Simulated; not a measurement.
`FC(F)(F)C[O][GaH2]` + `NBO` → `OB[NH][GaH2]` + `OCC(F)(F)F`  (ligand exchange at a Ga–O bond)

Program: an electronic-structure code. Geometries: PBE0-D4/def2-TZVP. ΔE: electronic, gas phase. CCSD(T)/CBS adds triple-zeta CCSD(T) − MP2 to the extrapolated MP2 energy (def2 sets, frozen cores). This one scheme is used for every species. DFT in def2-TZVPP. For Ga outer-core shells are correlated without core-valence functions, which leaves a few kJ/mol of doubt a bond. Scalar relativity is left out up to krypton. One conformer a species, not always the lowest. Close contacts that the SMILES don't draw, and that count in the energies: Ga···O 2.21 Å in `OB[NH][GaH2]`.

```
        level  ΔE (kcal/mol)
      BLYP-D4           12.4
CCSD/def2-SVP            9.3
```

What does CCSD(T)/CBS give? (Estimate.)

Computed: +8.0 kcal/mol. The listed levels differ from it by 4.4, 1.3 kcal/mol.

Largest T1 diagnostic among the species: 0.014.

Leaving LDA and LC-ωPBE aside and taking each functional with its dispersion term where it has one, the values, not all of them listed here, spread over 4.8 kcal/mol, from PBE-QIDH to BLYP-D4. LDA lies −2.4 kcal/mol from PBE without D4. From BLYP to BHLYP (50 % exact exchange), in def2-TZVPP and without D4, ΔE moves by −2.6 kcal/mol.

CCSD(T)/CBS has its own doubt, a few kJ/mol and more with outer-core shells, so smaller differences from it don't rank the levels.

Wall-clock times of runs on species here (7 to 11 atoms): BLYP-D4/def2-TZVPP single point (4 runs), 0.6 to 3 s each; PBE0-D4/def2-TZVPP single point (4 runs), 0.8 to 4.5 s each; PBE0-D4/def2-TZVP relaxation (4 runs), 7.5 s to 2 min each; PBE0-D4/def2-TZVP vibrational analysis (4 runs), 39 s to 4.6 min each. They ran on 2 to 4 threads of AMD EPYC 9R45 or Arm Neoverse V2 (where recorded). Some hosts were shared, and the program was a development build.
